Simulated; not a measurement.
A geometry optimisation was started from the structure below. HfF4 (intended: SMILES [F][Hf]([F])([F])[F]), positions of Hf1 and F2 exchanged.

```xyz
5

Hf     1.1943     0.8564    -1.0759
F      0.0003     0.0004     0.0006
F      0.8873    -1.1467     1.1011
F     -1.1783    -0.9346    -1.0252
F     -0.9036     1.2245     0.9994
```
Charge 0, spin multiplicity 1.

Level of theory: PBE0/def2-TZVP with def2 ECPs, restricted.

After 15 energy evaluations the energy has fallen by 517.4 kcal/mol and the intended bonds are there. Against the start: Newly counted as bonds: Hf1–F3 (2.97 → 1.90 Å), Hf1–F4 (2.97 → 1.90 Å), Hf1–F5 (2.97 → 1.90 Å). The end point (Td): minimum.

Final geometry:
Distances (Å): Hf1–F2 1.897, Hf1–F3 1.897, Hf1–F4 1.897, Hf1–F5 1.897; angles (°): F2–Hf1–F3 109.5, F2–Hf1–F4 109.5, F2–Hf1–F5 109.5, F3–Hf1–F4 109.5, F3–Hf1–F5 109.5, F4–Hf1–F5 109.5.

Spin–orbit coupling is left out, which matters for heavy atoms. Bonds are judged by distance (1.2 times the sum of covalent radii, 1.32 for bridging hydrogen, 1.5 where pieces are held stiffly; atoms across a flat four-ring of two O, N, S or halogen bridges, and doubly bridged s-block atoms, are not joined).
